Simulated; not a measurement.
Program: an electronic-structure code.

input.yaml

```yaml
crystal:
  periodic: [false, false, false]
  atoms:
    - { symbol: B, position_ang: [-0.097736, -2.092922, -0.293685] }
    - { symbol: C, position_ang: [0.186768, -0.61964, 0.058176] }
    - { symbol: C, position_ang: [1.268351, -0.319521, 0.841243] }
    - { symbol: "N", position_ang: [-0.672001, 0.35411, -0.437294] }
    - { symbol: C, position_ang: [-0.511959, 1.75458, -0.163576] }
    - { symbol: F, position_ang: [-1.587545, 2.435157, -0.812016] }
    - { symbol: H, position_ang: [0.623633, -2.949565, 0.113869] }
    - { symbol: H, position_ang: [-1.037042, -2.386808, -0.975248] }
    - { symbol: H, position_ang: [1.906215, -1.115706, 1.201287] }
    - { symbol: H, position_ang: [1.54535, 0.688997, 1.137144] }
    - { symbol: H, position_ang: [-1.464655, 0.091343, -1.000406] }
    - { symbol: H, position_ang: [-0.570057, 1.974836, 0.911845] }
    - { symbol: H, position_ang: [0.431077, 2.150238, -0.56634] }
basis:
  gaussian: { orbitals: "6-31G" }
hamiltonian:
  xc: b3lyp
  dispersion: d4
md:
  timestep: 0.5
  n_steps: 25
  ensemble: nvt_langevin
  initial_velocities: maxwell_boltzmann
  seed: 96459
```

Launched with:

```bash
$ dft run input.yaml --threads 1 --pin off --max-ram 2048MiB --backend cpu --events-out ev --progress --plain --runs-dir out
```

Problem. Does this input run?

Solution. The program refused the input.

```
Error: invalid value for `md.temperature`: is required — the nvt_* ensembles, npt_langevin and the maxwell_boltzmann velocity draw need a target temperature in K
```

Time and hardware: the B3LYP-D4/6-31G dynamics run behind this (13 atoms in its input) lasted 0.04 s of wall time on one thread of Intel Xeon Platinum 8259CL (Skylake/Cascade Lake). The host was shared with other jobs. The program was a development build.
